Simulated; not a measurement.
Effect of the nuclear size on neutral meitnerium, [Rn] 5f14 6d7 7s2. Calculated with a radial shooting solver on a logarithmic mesh with Libxc functionals: Dirac Kohn-Sham, exchange-only LDA, spin-unpolarised, spherical densities, finite nucleus; open shells are shared between the two j in proportion to 2j + 1; Fermi nuclear charge, rms radius 6.02 fm. The rms radius is varied about that value; shifts are against it.

rms radius (fm)  total energy shift (eV)  density at nucleus (e/bohr^3)  1s1/2 shift (meV)  2s1/2 shift (meV)  6s1/2 shift (meV)  6p1/2 shift (meV)  7s1/2 shift (meV)  6d5/2 shift (meV)  7p1/2 (empty) shift (meV)
4.906                               -684                      3.175e+07            -247000             -50900               -231              -23.0              -21.3               9.22                       1.49
5.7547                              -165                      2.767e+07             -59500             -12200              -55.5              -5.56              -5.10               2.22                      0.358
6.0196                                 0                      2.662e+07              0.000              0.000              0.000              0.000              0.000              0.000                      0.000
6.4049                               241                      2.523e+07              87300              17900               81.2               8.19               7.47              -3.25                     -0.523
7.4402                               899                      2.216e+07             326000              66600                302               30.7               27.8              -12.1                      -1.94

Slopes of the eigenvalues against <r^2> in GHz/fm^2, as finite differences over the two radii next to the reference (eigenvalue slopes, not the field-shift constants of lines): 1s1/2 4490000, 2s1/2 921000, 6s1/2 4180, 6p1/2 421, 7s1/2 385, 6d5/2 -167, 7p1/2 (empty) -26.9.

Run times: 5 timed runs behind this took 0.17 to 0.18 s of wall time each (median 0.17 s), on one thread (processor not recorded).
